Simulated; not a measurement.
All-electron atom: Pu68+ in [Ar] 3d8. All-electron calculation, Dirac Kohn-Sham, exchange-only PBE, spin-unpolarised, spherical densities, finite nucleus; open shells fill j = l - 1/2 first; Fermi nuclear charge, rms radius 5.8948 fm. Program: a radial shooting solver on a logarithmic mesh with Libxc functionals.

Unscreened Slater integrals over Kohn-Sham orbitals (hartree). Large and small components are both included. Empty in this configuration: 4s1/2.

integral           value
F0(3d5/2,3d5/2)   6.9317
F2(3d5/2,3d5/2)   3.5819
F4(3d5/2,3d5/2)   2.3167
F0(3d5/2,3d3/2)   7.0639
F2(3d5/2,3d3/2)   3.6198
G2(3d5/2,3d3/2)   3.5019
G4(3d5/2,3d3/2)   2.2632
F0(3d5/2,3p3/2)   6.4258
F2(3d5/2,3p3/2)   3.0601
G1(3d5/2,3p3/2)   3.1878
G3(3d5/2,3p3/2)   2.1492
F0(3d5/2,3p1/2)   6.8751
G3(3d5/2,3p1/2)   2.4738
F0(3d5/2,4s1/2)   4.1219
G2(3d5/2,4s1/2)  0.41372
F0(3d3/2,3d3/2)   7.2075
F2(3d3/2,3d3/2)   3.6712
F0(3d3/2,3p3/2)   6.5300
F2(3d3/2,3p3/2)   3.0417
G1(3d3/2,3p3/2)   3.0844
G3(3d3/2,3p3/2)   2.0780
F0(3d3/2,3p1/2)   7.0066
G1(3d3/2,3p1/2)   3.8557
F0(3d3/2,4s1/2)   4.1550
G2(3d3/2,4s1/2)  0.40559
F0(3p3/2,3p3/2)   6.1394
F2(3p3/2,3p3/2)   3.0344
F0(3p3/2,3p1/2)   6.5000
G2(3p3/2,3p1/2)   2.9830
F0(3p3/2,4s1/2)   4.0346
G1(3p3/2,4s1/2)  0.43663
F0(3p1/2,3p1/2)   6.9681
F0(3p1/2,4s1/2)   4.1450
G1(3p1/2,4s1/2)  0.43640
F0(4s1/2,4s1/2)   3.3191

Cost: the calculation behind this needed 0.1 s of wall time on one thread (processor not recorded).
